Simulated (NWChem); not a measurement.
Molecule: C$_{2}$H$_{4}$O$_{2}$; SMILES C1OCO1

```xyz
8

C      0.9689     0.0000     0.0000
O      0.0000    -1.0241     0.0000
C     -0.9689     0.0000     0.0000
O      0.0000     1.0241     0.0000
H      1.6075     0.0000    -0.9068
H      1.6075     0.0000     0.9068
H     -1.6075     0.0000     0.9068
H     -1.6075     0.0000    -0.9068
```
Atoms are numbered in this order, from 1.

All runs: NWChem. Pople sets run with spherical d functions. Coordinates come from a PBE0/def2-SVP optimisation. Level: PBE0/6-31+G*; rows give the wavelength of the field.

| field | isotropic polarisability (bohr³) | anisotropy (bohr³) |
|---|---|---|
| static | 29.2 | 10.4 |
| 1065 nm | 29.4 | 10.5 |
| 589 nm | 29.8 | 10.7 |
| 400 nm | ___ | ___ |

**Question.** Some entries are withheld; supply them.

**Answer.** 
- 400 nm, isotropic polarisability (bohr³): 30.6
- 400 nm, anisotropy (bohr³): 11.1
